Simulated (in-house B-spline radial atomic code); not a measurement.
Orbital energies and mean radii along the 17-electron series, configuration 1s2 2s2 2p6 3s2 3p1/2(2) 3p3/2(3). The effective charge is n√(-2ε), a non-relativistic measure. Computed with a B-spline radial code for spherical atoms: Dirac-Hartree-Fock, jj configuration that fills j = l - 1/2 first, finite nuclei.

For ions that NIST doesn't list, the configuration is carried over from the isoelectronic series.

```csv
ion,Z,energy of 3p3/2 (Eh),mean radius of 3p3/2 (bohr),energy of 3s1/2 (Eh),mean radius of 3s1/2 (bohr),energy of 3p1/2 (Eh),mean radius of 3p1/2 (bohr),effective charge of 3p3/2
Rf87+,104,-485.7,0.1245,-571.46,0.11518,-558.34,0.10669,93.502
Db88+,105,-496.76,0.12306,-586.61,0.11342,-573.3,0.10499,94.561
Sg89+,106,-507.96,0.12165,-602.09,0.11169,-588.6,0.1033,95.621
Bh90+,107,-519.3,0.12027,-617.9,0.10998,-604.25,0.10165,96.682
Hs91+,108,-530.77,0.11891,-634.08,0.1083,-620.26,0.10001,97.744
Mt92+,109,-542.39,0.11758,-650.59,0.10665,-636.63,0.09839,98.808
Ds93+,110,-554.14,0.11627,-667.48,0.10501,-653.4,0.096791,99.873
Rg94+,111,-566.04,0.11499,-684.77,0.10339,-670.57,0.09521,100.94
Cn95+,112,-578.07,0.11373,-702.46,0.1018,-688.16,0.093646,102.01
Fl97+,114,-602.57,0.11128,-739.07,0.098662,-724.67,0.090565,104.15
Mc98+,115,-615.04,0.11009,-758.05,0.097119,-743.64,0.089046,105.22
Lv99+,116,-627.65,0.10892,-777.47,0.095596,-763.09,0.087541,106.29
Ts100+,117,-640.4,0.10777,-797.37,0.094088,-783.07,0.086047,107.36
Og101+,118,-653.29,0.10664,-817.77,0.092596,-803.6,0.084565,108.44
```

**Question.** How does the screening of 3p3/2 change?

**Answer.** Z less the effective charge goes from 10.50 at Z = 104 to 9.56 at Z = 118.

Time and hardware: 14 timed runs behind this took 0.15 to 0.77 s of wall time each (median 0.22 s), on one thread (processor not recorded).
